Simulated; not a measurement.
Results of a calculation; reference values are marked as such.
All-electron atom: neutral flerovium in [Rn] 5f14 6d10 7s2 7p2 (a chosen configuration; the ground configuration is not known).

Level of theory: scalar-relativistic Kohn-Sham, PBE, spin-unpolarised, spherical densities, point nucleus; hard spherical wall at 20 bohr (a radial shooting solver on a logarithmic mesh with Libxc functionals).

Energy parts (eV):
part                       energy
total                 -1345218.72
kinetic                1856604.15
electron-nucleus      -3656439.62
Hartree                 473922.78
exchange-correlation    -19306.02

Orbitals (lengths in bohr, moments of r in powers of bohr; <r^-3> diverges for s and p1/2):
orbital  occ.  eigenvalue (eV)       <r>    <1/r>     <r^-3>
1s          2        -203917.0  0.009354    203.6          -
2s          2        -41927.13   0.03942    47.74          -
2p          6        -30721.27   0.04060    32.16     127200
3s          2        -11277.96    0.1035    16.76          -
3p          6        -8305.019    0.1145    12.60      33770
3d         10        -6637.362    0.1060    11.29       2865
4s          2        -3252.290    0.2208    7.270          -
4p          6        -2294.845    0.2511    5.740       9884
4d         10        -1660.944    0.2595    5.121      792.7
4f         14        -1081.437    0.2459    4.754      186.0
5s          2        -861.0173    0.4347    3.437          -
5p          6        -542.1484    0.5084    2.749       2861
5d         10        -309.7481    0.5720    2.351      204.0
6s          2        -164.8949    0.8772    1.577          -
5f         14         -98.2378    0.6727    1.924      35.80
6p          6         -77.3987     1.106    1.195      598.3
6d         10         -17.0982     1.546   0.8379      26.09
7s          2         -15.8188     2.147   0.5981          -
7p          2          -3.2070     3.620   0.3485      39.91
7d          0           0.5485     10.28   0.1122     0.1109
6f          0           1.3423     12.73  0.08365  0.0008979

The highest occupied level is 7p at -3.207 eV. The density falls to 0.001 e/bohr^3 at r = 4.85 bohr. Summed over all electrons, <r^2> = 94.12 bohr^2, which gives a Langevin (diamagnetic) susceptibility term of -74.5 x 10^-6 cm^3/mol.

Run time: the run behind this needed 0.23 s (wall time) on one thread (processor not recorded).
